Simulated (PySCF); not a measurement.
**No(71+) (nobelium, charge +71) across methods**

[Ar] 3d10 4s2 4p1, 2P determinant. All numbers are calculated (PySCF 2.14, the non-relativistic Hamiltonian (point nucleus), in an even-tempered Gaussian basis (17 s from 12 bohr⁻², ratio 2.5; 11 p from 16 bohr⁻², ratio 2.5; 7 d from 29 bohr⁻², ratio 2.5; 4 f from 75 bohr⁻², ratio 2.7; 4 g from 110 bohr⁻², ratio 2.7)).

```csv
method,E (hartree),mean ε 4s α (eV),mean ε 4s β (eV),mean ε 4p α (eV),Σ⟨r²⟩ (bohr²),⟨S²⟩
revPBE,-28128.25,-5219.2,-5211.1,-5098.9,0.6646,0.750
LDA,-28115.40,-5219.6,-5212.5,-5098.7,0.6649,0.750
PBE0,-28128.04,-5229.3,-5219.1,-5108.3,0.6647,0.750
r2SCAN,-28128.48,-5220.8,-5210.1,-5100.4,0.6650,0.751
M06-2X,-28130.11,-5236.1,-5221.9,-5119.0,0.6649,0.751
PBE,-28127.66,-5219.7,-5212.1,-5098.9,0.6646,0.750
UHF,-28127.38236,-5257.1,-5238.3,-5135.1,0.6649,0.751
```

A non-relativistic calculation at this Z misses sizeable relativistic shifts. Spin-orbit coupling, absent here, splits the open shell strongly.
